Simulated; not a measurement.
Reactions of `C[O][Zn][NH2]`.

Program: an electronic-structure code. Geometries: PBE0-D4/def2-TZVP. ΔE: electronic, gas phase. CBS: MP2 limit from def2 TZ/QZ plus the TZ coupled-cluster correction, frozen cores. This one scheme is used for every species, atoms too. Open shells (•) are unrestricted, without spin–orbit coupling. Spin–orbit coupling would lower the free atoms: a little for C, O. Bonds to Ga, Zn are less sure, by a few kJ/mol each and by 10 to 20 or more in all where they break to atoms, as the def2 sets lack core-valence functions. Scalar relativity is left out up to krypton. Each species was taken in one conformer, which may not be the lowest.

```json
{"reaction": "`C[O][Zn][NH2]` + `[SiH3]O[Si]S` → `CS[Si]O[SiH3]` + `[NH2][Zn][OH]`", "HF/CBS(def2) (eV)": "-0.38", "CCSD(T)/CBS(def2) (eV)": "-0.61"}
{"reaction": "`C[O][Zn][NH2]` + CH₄ → `[CH3][Zn][NH2]` + CH₃OH", "HF/CBS(def2) (eV)": "0.63", "CCSD(T)/CBS(def2) (eV)": "0.50"}
{"reaction": "`C[O][Zn][NH2]` + silanol → `C[O][Zn][O][SiH3]` + NH₃", "HF/CBS(def2) (eV)": "-0.64", "CCSD(T)/CBS(def2) (eV)": "-0.48"}
{"reaction": "`C[O][Zn][NH2]` + CH₃SH → `C[S][Zn][NH2]` + CH₃OH", "HF/CBS(def2) (eV)": "-0.56", "CCSD(T)/CBS(def2) (eV)": "-0.57"}
{"reaction": "`C[O][Zn][NH2]` + `[BH2][GaH][CH3]` → `[BH2][Zn][NH2]` + `C[O][GaH][CH3]`", "HF/CBS(def2) (eV)": "-0.38", "CCSD(T)/CBS(def2) (eV)": "-0.41"}
{"reaction": "`C[O][Zn][NH2]` → `NC[O][ZnH]`", "HF/CBS(def2) (eV)": "0.43", "CCSD(T)/CBS(def2) (eV)": "0.48"}
{"reaction": "`C[O][Zn][NH2]` → C• + 5 H• + N• + O• + Zn (atom)", "HF/CBS(def2) (eV)": "20.57", "CCSD(T)/CBS(def2) (eV)": "30.40"}
{"reaction": "`C[O][Zn][NH2]` → `[CH2]` (triplet) + `[NH2][Zn][OH]`", "HF/CBS(def2) (eV)": "2.45", "CCSD(T)/CBS(def2) (eV)": "3.80"}
{"reaction": "`C[O][Zn][NH2]` + H₂ → `[NH2][ZnH]` + CH₃OH", "HF/CBS(def2) (eV)": "-0.08", "CCSD(T)/CBS(def2) (eV)": "0.11"}
{"reaction": "`C[O][Zn][NH2]` + `C[SiH](N)N` → `CN[SiH](C)N` + `[NH2][Zn][OH]`", "HF/CBS(def2) (eV)": "-0.16", "CCSD(T)/CBS(def2) (eV)": "-0.29"}
```

Largest T1 diagnostic: 0.017, for Zn (atom).

Wall-clock times of runs on species here (2 to 15 atoms): PBE0-D4/def2-TZVP relaxation (21 runs), 0.15 s to 1.9 min each on 2 to 4 threads, plus one NVIDIA H100 GPU for one of the runs; PBE0-D4/def2-TZVP vibrational analysis (19 runs), 0.15 s to 2.4 min each on 2 to 4 threads, plus one NVIDIA H100 GPU for one of the runs. They ran on various AMD EPYC, Arm Neoverse and Intel Xeon processors (where recorded). Some hosts and some GPUs were shared, so the times are rough. The program was a development build.
